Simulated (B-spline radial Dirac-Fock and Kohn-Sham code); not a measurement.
# Ionisation of each subshell: Br³⁺

System: Br³⁺, configuration [Ar] 3d10 4s2 4p2, inside a Watson sphere of charge -3 and radius 2.2 Å (a model of the Madelung potential; inside it an electron's potential energy is raised by 19.6 eV); nuclear rms radius 4.1629 fm (A = 79).

Model: Dirac-Fock (average of configuration) total-energy differences with a finite nucleus, the Breit interaction including its frequency dependence, and self-energy and vacuum-polarisation corrections. Program: a radial atomic solver. No correlation. Energies are counted from the vacuum level.

All terms are in eV, carry their sign (relaxation lowers the binding energy) and add up to the binding energy; ⟨r⟩ is the mean radius of the orbital in the initial state.

```
subshell  −ε (Koopmans)  relaxation   Breit    QED  binding energy  ⟨r⟩ (bohr)
       K        13585.1      -50.27  -20.14  -9.83         13504.9       0.043
      L1         1845.8      -24.26   -1.54  -1.08          1818.9       0.189
      L2         1657.2      -26.69   -2.67   0.12          1628.0       0.163
      L3         1609.3      -26.21   -1.75   0.02          1581.3       0.167
      M1          296.3       -6.13   -0.17  -0.17           289.9       0.548
      M2          228.9       -6.24   -0.31   0.02           222.4       0.555
      M3          221.7       -6.02   -0.17   0.01           215.5       0.565
      M4          105.2       -6.20   -0.03   0.02           99.01       0.581
      M5          104.1       -6.12    0.02   0.02           97.98       0.585
      N1          40.38       -0.48   -0.02  -0.02           39.87       1.571
    N2,3          26.03       -0.34   -0.02   0.00           25.68       1.791
```

For the deepest level, K (1s), the Breit terms make up -0.149 % of the binding energy, QED -0.073 % and orbital relaxation -0.372 %.

Spin-orbit splittings: 2p 46.65 eV, 3p 6.89 eV, 3d 1.03 eV.

Values without a named source are computed, but for edge energies of neutral atoms, which are taken from tables.
